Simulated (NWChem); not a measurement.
System: C$_{3}$H$_{5}$FO$_{2}$; SMILES CC1(F)OCO1

```xyz
11

C     -1.0358     1.3912     0.0000
C      0.0449     0.3526     0.0000
F      1.2516     0.9723     0.0000
O     -0.0164    -0.6039     1.0174
C     -0.0262    -1.5833     0.0000
O     -0.0164    -0.6039    -1.0174
H     -2.0205     0.9079     0.0000
H     -0.9354     2.0209     0.8944
H     -0.9354     2.0209    -0.8944
H     -0.9463    -2.1948     0.0000
H      0.8725    -2.2276     0.0000
```
Atoms are numbered in this order, from 1.

Level: PBE0/def2-SVP (NWChem), optimised geometry, unscaled harmonic frequencies. 

Problem. List the harmonic frequencies with IR intensities, and the thermochemistry.

Solution. 
```json
[
 {"frequency (cm⁻¹)": "161", "IR intensity (km/mol)": "5.7"},
 {"frequency (cm⁻¹)": "220", "IR intensity (km/mol)": "0.8"},
 {"frequency (cm⁻¹)": "331", "IR intensity (km/mol)": "2.1"},
 {"frequency (cm⁻¹)": "389", "IR intensity (km/mol)": "0.7"},
 {"frequency (cm⁻¹)": "507", "IR intensity (km/mol)": "0.4"},
 {"frequency (cm⁻¹)": "576", "IR intensity (km/mol)": "17.3"},
 {"frequency (cm⁻¹)": "734", "IR intensity (km/mol)": "6.8"},
 {"frequency (cm⁻¹)": "927", "IR intensity (km/mol)": "26.1"},
 {"frequency (cm⁻¹)": "967", "IR intensity (km/mol)": "47.9"},
 {"frequency (cm⁻¹)": "1010", "IR intensity (km/mol)": "40.5"},
 {"frequency (cm⁻¹)": "1034", "IR intensity (km/mol)": "13.2"},
 {"frequency (cm⁻¹)": "1111", "IR intensity (km/mol)": "0.0"},
 {"frequency (cm⁻¹)": "1145", "IR intensity (km/mol)": "146.5"},
 {"frequency (cm⁻¹)": "1161", "IR intensity (km/mol)": "108.6"},
 {"frequency (cm⁻¹)": "1185", "IR intensity (km/mol)": "87.1"},
 {"frequency (cm⁻¹)": "1243", "IR intensity (km/mol)": "203.3"},
 {"frequency (cm⁻¹)": "1312", "IR intensity (km/mol)": "131.0"},
 {"frequency (cm⁻¹)": "1411", "IR intensity (km/mol)": "45.1"},
 {"frequency (cm⁻¹)": "1424", "IR intensity (km/mol)": "136.9"},
 {"frequency (cm⁻¹)": "1452", "IR intensity (km/mol)": "23.2"},
 {"frequency (cm⁻¹)": "1455", "IR intensity (km/mol)": "1.1"},
 {"frequency (cm⁻¹)": "1551", "IR intensity (km/mol)": "0.4"},
 {"frequency (cm⁻¹)": "3040", "IR intensity (km/mol)": "83.0"},
 {"frequency (cm⁻¹)": "3086", "IR intensity (km/mol)": "0.8"},
 {"frequency (cm⁻¹)": "3106", "IR intensity (km/mol)": "43.0"},
 {"frequency (cm⁻¹)": "3195", "IR intensity (km/mol)": "1.5"},
 {"frequency (cm⁻¹)": "3205", "IR intensity (km/mol)": "3.2"}
]
```

```yaml
zero_point_energy: 52.8 kcal/mol
thermal correction to the enthalpy at 298.15 K (with zero-point energy): 56.8 kcal/mol
heat capacity Cv: 19.2 cal/(mol K)
entropy at 298.15 K and 1 atm (symmetry number 1): 74.2 cal/(mol K)
dipole_moment: 1.73 D
```

Rigid rotor and harmonic oscillator.
